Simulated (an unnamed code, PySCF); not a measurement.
The unnamed-code input:
Unnamed-code input:
```yaml
crystal:
  periodic: [false, false, false]
  atoms:
    - {symbol: O, position_ang: [0.00603261, 1.39945068, 0.10521327]}
    - {symbol: C, position_ang: [-0.01052600, 0.01737478, 0.17269437]}
    - {symbol: H, position_ang: [0.91691624, 1.70866002, 0.14601563]}
    - {symbol: C, position_ang: [-1.34102772, -0.59836921, -0.06927069]}
    - {symbol: C, position_ang: [1.24583048, -0.72781260, -0.10982389]}
    - {symbol: H, position_ang: [-1.49928663, -0.83397408, -1.12962906]}
    - {symbol: H, position_ang: [1.48877769, -0.74519186, -1.18250461]}
    - {symbol: H, position_ang: [-2.11939352, 0.09363073, 0.24088969]}
    - {symbol: H, position_ang: [2.09395553, -0.27939847, 0.41110616]}
    - {symbol: H, position_ang: [-1.43953471, -1.52700685, 0.49162855]}
    - {symbol: H, position_ang: [1.14464384, -1.75948281, 0.21918865]}
basis:
  gaussian:
    orbitals: def2-SVP
hamiltonian:
  xc: b3lyp5
magnetization: {spin_polarized: true, initial_magnetization: 1}
accuracy: high
```

### Question
Write the same job for PySCF.

### Answer
Several could match; the one computed here: 
```python
from pyscf import gto, scf, dft

mol = gto.Mole()
mol.atom = '''
    O     0.00603261    1.39945068    0.10521327
    C    -0.01052600    0.01737478    0.17269437
    H     0.91691624    1.70866002    0.14601563
    C    -1.34102772   -0.59836921   -0.06927069
    C     1.24583048   -0.72781260   -0.10982389
    H    -1.49928663   -0.83397408   -1.12962906
    H     1.48877769   -0.74519186   -1.18250461
    H    -2.11939352    0.09363073    0.24088969
    H     2.09395553   -0.27939847    0.41110616
    H    -1.43953471   -1.52700685    0.49162855
    H     1.14464384   -1.75948281    0.21918865
'''
mol.basis = 'def2-svp'
mol.spin = 1
mol.verbose = 4
mol.build()

mf = dft.UKS(mol)
mf.xc = 'b3lyp5'
mf.grids.atom_grid = (99, 590)
mf.grids.prune = None
mf.kernel()
```

Both were run: the unnamed code gave -193.438560 Eh and PySCF -193.438560 Eh, 0.000 mEh apart.
